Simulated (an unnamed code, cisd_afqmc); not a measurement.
Species: PbCl2, charge 1, doublet. PbCl2+ (parent SMILES [Cl][Pb][Cl], doublet).
B3LYP-D3(BJ)/def2-TZVP minimum from the unnamed code:
```
Pb
Cl 1 2.5659
Cl 1 2.5659 2 64.08
```
Charge +1, spin multiplicity 2.

Total energies in def2-SVP, 17 correlated electrons, 19 frozen orbitals. UHF or UKS for unpaired electrons; spin-orbit terms are left out. Correlated methods leave the cores frozen (noble-gas shells, and filled d and f shells in the p block). Past Kr the def2 sets carry scalar-relativistic core potentials. AFQMC/CISD: phaseless, guided by CISD from CCSD amplitudes; bars are statistical, one sigma. Outlying blocks are dropped, and bars are widened where a walk drifts. Over all cases where full CI ran beside it in this data, AFQMC minus full CI had a median of +0.1 mEh and passed +0.4 mEh in a tenth of the cases. Spin-orbit terms, left out, reach several kcal/mol for Br and I, and more for heavier atoms. The UHF reference of Cl2Pb+ (parent SMILES [Cl][Pb][Cl], doublet) is spin-contaminated (<S^2> up to 0.03 over the pure value in the sets run). The spin of Cl2Pb+ (parent SMILES [Cl][Pb][Cl], doublet) was assumed, and the state is the lowest solution found for it.

The bar of a AFQMC/CISD walk is widened from 0.34 to 0.44 mEh, since its error had not levelled off in the blocking analysis, or few joins of blocks were possible.

```json
[
 {"method": "HF", "program": "unnamed code", "energy (Eh)": "-1110.31393", "minus CCSDT(Q) (mEh)": "350.92"},
 {"method": "MP2", "program": "unnamed code", "energy (Eh)": "-1110.61937", "minus CCSDT(Q) (mEh)": "45.48"},
 {"method": "CCSD", "program": "unnamed code", "energy (Eh)": "-1110.65192", "minus CCSDT(Q) (mEh)": "12.92"},
 {"method": "CCSD(T)", "program": "unnamed code", "energy (Eh)": "-1110.66217", "minus CCSDT(Q) (mEh)": "2.68"},
 {"method": "CCSDT(Q)", "program": "unnamed code", "energy (Eh)": "-1110.66485", "minus CCSDT(Q) (mEh)": "0.00"},
 {"method": "AFQMC/CISD", "program": "cisd_afqmc", "energy (Eh)": "-1110.6627 ± 0.0005", "minus CCSDT(Q) (mEh)": "2.1 ± 0.5"}
]
```

Rough core times of the unnamed code's runs on a shared machine: CCSD(T) 50 s, CCSDT(Q) 4 min.
